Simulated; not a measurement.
The lowest singlet and triplet of C5H5 (SMILES C1=C[CH+]C=C1); geometries from B3LYP-D3(BJ)/def2-TZVP, each state relaxed from the structure named, with no frequency check.
Singlet (charge 1, multiplicity 1):
```xyz
10

C     -0.57304    -1.05649     0.19451
C     -1.24015     0.07103    -0.09832
C     -0.24106     1.10262    -0.25895
C      1.09535     0.59129    -0.05722
C      0.96032    -0.71491     0.22150
H     -0.97315    -2.04230     0.38498
H     -2.30342     0.21235    -0.20034
H     -0.46714     2.13669    -0.50179
H      2.00094     1.17119    -0.12458
H      1.73430    -1.43919     0.43263
```
Triplet (charge 1, multiplicity 3):
```xyz
10

C     -0.490    -1.085     0.206
C     -1.199     0.106    -0.103
C     -0.252     1.150    -0.270
C      1.044     0.605    -0.064
C      0.897    -0.776     0.231
H     -0.927    -2.055     0.391
H     -2.271     0.200    -0.195
H     -0.477     2.179    -0.512
H      1.977     1.147    -0.121
H      1.698    -1.470     0.437
```

A positive gap puts the triplet lower; no zero-point energy. R- takes a restricted singlet. U- takes an unrestricted singlet (broken symmetry where lower, unprojected). The triplet is unrestricted in single-reference levels. Active spaces average the two states.

Correlated levels freeze the cores.

Programs: an electronic-structure code (Gaussian orbitals). Each number belongs to the level named beside it.

```tsv
level	gap E(singlet) − E(triplet), adiabatic (kcal/mol)
R-HF/cc-pVTZ	19.35
U-SVWN5/def2-TZVPP (spin-contaminated)	6.87
U-MP2/cc-pVDZ (spin-contaminated)	21.80
R-MP2/cc-pVTZ	10.39
R-SCS-MP2/cc-pVTZ	7.06
U-CCSD(T)/cc-pVTZ (spin-contaminated)	8.79
SC-NEVPT2 on SA-CASSCF(4,5)/cc-pVTZ	7.17
FIC-NEVPT4(SD) on SA-CASSCF(4,5)/cc-pVTZ	6.03
FIC-MRCISD+Q on SA-CASSCF(4,5)/cc-pVTZ	…
```

Problem. Fill in the missing entries.

Solution. 
- FIC-MRCISD+Q on SA-CASSCF(4,5)/cc-pVTZ, gap E(singlet) − E(triplet), adiabatic (kcal/mol): 6.19

Doubts at one or more of the structures used: a restricted determinant that unrestricted orbitals would lower (R-HF/cc-pVTZ, R-MP2/cc-pVTZ, R-SCS-MP2/cc-pVTZ); T1 above 0.05 (U-CCSD(T)/cc-pVTZ (spin-contaminated)).

The program is a first-principles code.
